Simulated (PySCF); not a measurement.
## Stationary points of AcF₂⁺

These are results of PBE in PySCF with Ac Stuttgart RSC 1997 with ECP60, F def2-SVP; scalar-relativistic core potentials, no spin–orbit coupling; density-fitted integrals, not measurements.

Relaxations began from a few typed shapes. The search is not exhaustive: other isomers or separated fragments can lie lower, and high-lying points may rest on an excited occupation.

| spin | group | bonds | angles | imaginary modes (cm⁻¹) | ΔE (kJ/mol) | ΔE with ZPE (kJ/mol) |
| --- | --- | --- | --- | --- | --- | --- |
| singlet | C2v | Ac–F 2.113 Å (×2) | F–Ac–F 110.1° | none | 0.0 | 0.0 |
| singlet | D∞h | Ac–F 2.134 Å (×2) | F–Ac–F 180.0° | 88i, 88i | 39.5 | – |

The lowest minimum found is the singlet C2v: Ac–F 2.113 Å (×2); F–Ac–F 110.1°.

Formally Ac is in oxidation state +3, with 0 electrons left for the f, d and s shells; the Mulliken f population is 0.39.

For the lowest minimum: spin–orbit coupling, left out here, can matter for elements this heavy.

Of two timed runs behind this (inputs of 3 atoms), the shorter took 17 s of wall time and the longer 38 s, on 4 threads (processor not recorded).
